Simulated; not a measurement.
A nudged elastic band was laid between two geometries of AlH₈N₃ (12 atoms, charge 0, multiplicity 1).

These are results of RKS PBE-D4/def2-SVP, not measurements.

```json
{
  "movable images": "7",
  "climbing image": "yes",
  "spring": "5.0 eV/Å²",
  "optimiser": "quadratic models (default)",
  "start path": "through a guess of the saddle point",
  "force threshold": "0.05 eV/Å",
  "iteration limit": "60",
  "end points": "relaxed"
}
```

Image 0:

```xyz
12
Properties=species:S:1:pos:R:3
Al -0.012 0.036 0.088
H -0.111 -0.994 1.331
N 1.584 0.231 -0.805
H 2.411 -0.269 -0.462
H 1.619 0.189 -1.828
N -1.514 0.354 -0.917
H -2.391 -0.122 -0.682
H -1.467 0.408 -1.939
N 0.056 1.875 1.070
H 0.925 2.306 0.718
H -0.744 2.405 0.692
H 0.040 1.927 2.097
```

Image 8:

```xyz
12
Properties=species:S:1:pos:R:3
Al -0.028 0.743 -0.656
H 0.386 0.228 3.247
N 1.510 -0.080 -1.040
H 1.692 -0.631 -1.880
H 2.333 -0.090 -0.436
N -1.550 0.261 -1.459
H -1.708 -0.633 -1.925
H -2.390 0.838 -1.526
N -0.041 2.055 0.567
H 0.777 2.596 0.854
H -0.875 2.426 1.025
H 0.287 0.631 2.593
```

(1) What changes between the two ends?

(2) Give the energies along the band, and the barrier.

(3) What is the geometry of the highest image?

Results:

(1) Bonds broken: Al1–H2, N9–H12. Bonds formed: H2–H12. AlH8N3 becomes AlH6N3 + H2.

(2) It converged. The highest image is number 4 of 0 to 8, 1.06 eV above the first end and 0.62 eV above the last; the last end lies 0.44 eV above the first. The profile has 2 maxima (images 4, 6) with wells between them (image 5): this band takes more than one step, which may be the mechanism or a detour left from its start path. A vibrational analysis at the climbing image gives one clearly imaginary mode, 988i cm⁻¹: a first-order saddle point. The orbitals stay closed-shell, which can raise the energy where a bond breaks towards radicals; this wasn't checked here.

```json
{"image": "0", "path coordinate (Å)": "0.00", "energy (eV)": "0.00", "Al1–H2 (Å)": "1.62", "N9–H12 (Å)": "1.03", "H2–H12 (Å)": "3.02"}
{"image": "1", "path coordinate (Å)": "0.93", "energy (eV)": "0.02", "Al1–H2 (Å)": "1.62", "N9–H12 (Å)": "1.03", "H2–H12 (Å)": "2.91"}
{"image": "2", "path coordinate (Å)": "1.85", "energy (eV)": "0.09", "Al1–H2 (Å)": "1.62", "N9–H12 (Å)": "1.03", "H2–H12 (Å)": "2.70"}
{"image": "3", "path coordinate (Å)": "2.78", "energy (eV)": "0.18", "Al1–H2 (Å)": "1.64", "N9–H12 (Å)": "1.03", "H2–H12 (Å)": "2.09"}
{"image": "4", "path coordinate (Å)": "3.70", "energy (eV)": "1.06", "Al1–H2 (Å)": "1.87", "N9–H12 (Å)": "1.41", "H2–H12 (Å)": "1.03"}
{"image": "5", "path coordinate (Å)": "5.02", "energy (eV)": "0.49", "Al1–H2 (Å)": "3.03", "N9–H12 (Å)": "2.39", "H2–H12 (Å)": "0.78"}
{"image": "6", "path coordinate (Å)": "6.35", "energy (eV)": "0.56", "Al1–H2 (Å)": "3.22", "N9–H12 (Å)": "2.56", "H2–H12 (Å)": "0.77"}
{"image": "7", "path coordinate (Å)": "7.68", "energy (eV)": "0.46", "Al1–H2 (Å)": "3.50", "N9–H12 (Å)": "2.55", "H2–H12 (Å)": "0.77"}
{"image": "8", "path coordinate (Å)": "9.00", "energy (eV)": "0.44", "Al1–H2 (Å)": "3.96", "N9–H12 (Å)": "2.50", "H2–H12 (Å)": "0.78"}
```

(3) 
```xyz
12
Properties=species:S:1:pos:R:3
Al 0.030 0.485 -0.175
H -0.257 -0.091 1.580
N 1.597 0.082 -0.947
H 1.784 -0.809 -1.412
H 2.478 0.576 -0.795
N -1.552 0.076 -0.920
H -2.310 -0.400 -0.429
H -1.717 0.040 -1.928
N 0.125 2.096 0.866
H 1.000 2.587 1.086
H -0.644 2.775 0.826
H -0.140 0.928 1.612
```

The run took 3.3 min on 2 threads of Arm Neoverse V2, with other jobs on the host, peak memory 0.14 GiB.
